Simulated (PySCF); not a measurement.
One of the candidates below gave these computed data.

All candidates are C7H16O.

- NMR, other nuclei: isotropic shieldings of nuclei other than C and H, by class: 274 (1 O) ppm [GIAO CAM-B3LYP/pcSseg-1]
- Triplet: lowest triplet excitation (Tamm–Dancoff): 6.77 eV [TDA PBE0/def2-SVPD]
- UV, first state: lowest singlet excitation: 6.87 eV (180 nm, f = 0.015) [TDDFT PBE0/def2-SVPD]
- Rotational structure: rotational constants A, B, C: 2.480, 1.215, 0.889 GHz [PBE0-D3(BJ)/def2-SVP]
- XPS: C1s 290.2, C1s 290.2, C1s 290.4, C1s 290.4, C1s 290.5, C1s 291.7, C1s 291.9, O1s 537.8 eV [ΔSCF SCAN, pcX-2 on the ionised atom, pcseg-1 elsewhere, spin-free X2C]
- Polarisability: 93.0 au [PBE0/def2-SVPD]
- 13C NMR: chemical shifts (computed TMS as zero) by class: 73.3 (1 C), 63.3 (1 C), 43.2 (1 C), 23.2 (1 C), 20.9 (1 C), 16.1 (1 C), 15.7 (1 C) ppm [GIAO CAM-B3LYP/pcSseg-1]
- UV, strongest line: among the 10 lowest singlet transitions: S7 at 8.37 eV (148 nm, f = 0.051) [TDDFT PBE0/def2-SVPD]

Electronic properties: PySCF, gas phase, density fitting. Levels stand in brackets. Isolated species at its PBE0-D3(BJ)/def2-SVP geometry (one conformer only). NMR values are class means; diastereotopic atoms form classes of their own.

Question: Which candidate is it?
A. `CCCCCCCO`
B. `CC(C)[C@@H](C)[C@@H](C)O`
C. `CCC[C@@H](C)OCC`

Answer: C. It is `CCC[C@@H](C)OCC`. Numbering: `[CH3:1][CH2:2][CH2:3][C@@H:4]([CH3:5])[O:6][CH2:7][CH3:8]`. Its formula, C7H16O, gives 0 degrees of unsaturation, so no ring and no π bond. 7 carbons fall into 7 classes; from least to most shielded: sp3 carbon bound to oxygen [C4] (73.3 ppm), sp3 carbon bound to oxygen [C7] (63.3 ppm), chain CH2 carbon [C3] (43.2 ppm), chain CH2 carbon [C2] (23.2 ppm), methyl carbon [C5] (20.9 ppm), methyl carbon [C1] (16.1 ppm), methyl carbon [C8] (15.7 ppm). The other shieldings belong to: 274 ppm, ether oxygen [O6]. The core levels belong to: C1s 290.2 eV, chain CH2 carbon [C3]; C1s 290.2 eV, chain CH2 carbon [C2]; C1s 290.4 eV, methyl carbon [C5]; C1s 290.4 eV, methyl carbon [C1]; C1s 290.5 eV, methyl carbon [C8]; C1s 291.7 eV, sp3 carbon bound to oxygen [C4]; C1s 291.9 eV, sp3 carbon bound to oxygen [C7]; O1s 537.8 eV, ether oxygen [O6]. The optimised geometry has point group C1 and is an asymmetric top.

The others, at the same levels:
- `CCCCCCCO` fails: its computed core binding energies are C1s 290.4, C1s 290.4, C1s 290.4, C1s 290.5, C1s 290.5, C1s 290.5, C1s 291.9, O1s 538.6 eV, rotational constant A is 8.067 GHz (against 2.480 GHz) and smallest rotational constant is 0.555 GHz (against 0.889 GHz).
- `CC(C)[C@@H](C)[C@@H](C)O` fails: its computed strongest line among the 10 lowest singlet transitions is S9 at 8.59 eV (144 nm, f = 0.031) (against S7 at 8.37 eV), static isotropic polarisability is 91.1 au (against 93.0 au) and smallest rotational constant is 1.336 GHz (against 0.889 GHz).

Each candidate is one conformer, not necessarily the lowest. The conformers computed, where there is a choice (atom-mapped SMILES and torsion angles):
- `[CH3:1][CH2:2][CH2:3][C@@H:4]([CH3:5])[O:6][CH2:7][CH3:8]`: C1–C2–C3–C4 177°, C2–C3–C4–C5 176°, C3–C4–O6–C7 151°, C4–O6–C7–C8 -85°
- `[CH3:1][CH:2]([CH3:3])[C@@H:4]([CH3:5])[C@@H:6]([CH3:7])[OH:8]`: C1–C2–C4–C5 168°, C2–C4–C6–C7 160°, H–O8–C6–C4 -65°

The conformers of `CCCCCCCO` aren't listed.

Timing: 8 timed runs behind this (inputs of 24 atoms) took 41 s to 5.4 min of wall time each (median 2 min), on one thread (processor not recorded). Among them: CAM-B3LYP/pcSseg-1 NMR shielding, 67 s; PBE0-D3(BJ)/def2-SVP geometry optimisation (3 runs), 41 s to 2.5 min each; TDDFT PBE0/def2-SVPD (2 runs), 3.1 to 5.4 min each. This isn't a like-for-like benchmark.
